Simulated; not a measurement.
Ce+, configuration [Kr] 4d10 4f1 5s1 5p6 5d2 6s1 (not the ground configuration).

Method: Dirac Kohn-Sham, AM05, spin-unpolarised, spherical densities, finite nucleus; open shells are shared between the two j in proportion to 2j + 1; Fermi nuclear charge, rms radius 4.8771 fm; computed with a radial shooting solver on a logarithmic mesh with Libxc functionals.

Energy parts (hartree):
part                       energy
total                  -8856.8044
kinetic                 9499.0188
electron-nucleus      -21559.0646
Hartree                 3406.5684
exchange-correlation    -203.3270

Orbitals (lengths in bohr, moments of r in powers of bohr; r(max) is where P^2 peaks; r(90%) holds 90 % of the orbital's charge):
\begin{tabular}{lrrrrrr}
orbital & occ. & eigenvalue (hartree) & <r^4> & r(90%) & r(max) & <1/r> \\ \hline
1s1/2 & 2 & -1477.432 & 1.780e-06 & 0.0443 & 0.01575 & 63.29 \\
2s1/2 & 2 & -236.8120 & 0.0002929 & 0.163 & 0.08929 & 14.92 \\
2p1/2 & 2 & -223.6774 & 0.0001841 & 0.145 & 0.06800 & 14.91 \\
2p3/2 & 4 & -207.2899 & 0.0002296 & 0.153 & 0.07326 & 13.50 \\
3s1/2 & 2 & -51.26299 & 0.01196 & 0.409 & 0.2551 & 5.383 \\
3p1/2 & 2 & -45.69317 & 0.01112 & 0.403 & 0.2417 & 5.298 \\
3p3/2 & 4 & -42.47335 & 0.01314 & 0.420 & 0.2532 & 4.948 \\
3d3/2 & 4 & -32.71139 & 0.01005 & 0.394 & 0.2032 & 4.815 \\
3d5/2 & 6 & -32.01921 & 0.01059 & 0.399 & 0.2065 & 4.726 \\
4s1/2 & 2 & -10.64621 & 0.3061 & 0.916 & 0.5935 & 2.235 \\
4p1/2 & 2 & -8.57694 & 0.3586 & 0.955 & 0.6027 & 2.132 \\
4p3/2 & 4 & -7.88140 & 0.4217 & 0.994 & 0.6273 & 2.016 \\
4d3/2 & 4 & -4.47860 & 0.6473 & 1.11 & 0.6479 & 1.800 \\
4d5/2 & 6 & -4.35653 & 0.6816 & 1.12 & 0.6559 & 1.771 \\
5s1/2 & 1 & -1.79870 & 9.344 & 2.15 & 1.364 & 0.8888 \\
5p1/2 & 2 & -1.22130 & 15.15 & 2.43 & 1.485 & 0.7898 \\
5p3/2 & 4 & -1.11422 & 18.21 & 2.54 & 1.551 & 0.7490 \\
4f5/2 & 0.428571 & -0.54406 & 5.183 & 1.78 & 0.7026 & 1.247 \\
4f7/2 & 0.571429 & -0.53123 & 5.409 & 1.80 & 0.7072 & 1.236 \\
5d3/2 & 0.8 & -0.36236 & 98.86 & 3.89 & 2.037 & 0.5127 \\
5d5/2 & 1.2 & -0.35245 & 105.9 & 3.96 & 2.068 & 0.5035 \\
6s1/2 & 1 & -0.32710 & 404.5 & 5.54 & 3.428 & 0.3304 \\
6p1/2 & 0 & -0.21518 & 904.2 & 6.78 & 4.110 & 0.2697 \\
6p3/2 & 0 & -0.20310 & 1061 & 7.06 & 4.290 & 0.2582 \\
\end{tabular}

The highest occupied level is 6s1/2 at -8.901 eV. Summed over all electrons, <r^2> = 68.05 bohr^2, which gives a Langevin (diamagnetic) susceptibility term of -53.9 x 10^-6 cm^3/mol.

Cost: the run behind this took 0.23 s on one thread (processor not recorded).
